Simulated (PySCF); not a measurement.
At³⁺ (astatine, charge +3) across methods

[Xe] 4f14 5d10 6s2 6p2, high-spin 3P determinant. Computed with PySCF 2.14 in x2c-QZVPPall (16s10p9d6f1g, 142 functions), with the spin-free X2C one-electron Hamiltonian (Gaussian nucleus).

| method | E (hartree) | mean ε 6s α (eV) | mean ε 6s β (eV) | mean ε 6p α (eV) | Σ⟨r²⟩ (bohr²) | ⟨S²⟩ |
| --- | --- | --- | --- | --- | --- | --- |
| PBE | -22871.92 | -47.774 | -46.258 | -33.075 | 46.64 | 2.001 |
| UHF | -22865.48617 | -54.362 | -49.330 | -37.621 | 46.92 | 2.006 |
| r2SCAN | -22871.78 | -48.437 | -46.279 | -33.516 | 46.59 | 2.003 |
| LDA | -22858.39 | -48.088 | -46.801 | -33.228 | 46.59 | 2.001 |

(1) Estimate the same row for PBE0.

Spin-orbit coupling is strong in this species (close to jj coupling), so the high-spin LS determinant is a model state, not a physical level.

Answers

(1) E (hartree) = -22871.58; mean ε 6s α (eV) = -49.704; mean ε 6s β (eV) = -47.365; mean ε 6p α (eV) = -34.423; Σ⟨r²⟩ (bohr²) = 46.61; ⟨S²⟩ = 2.002.
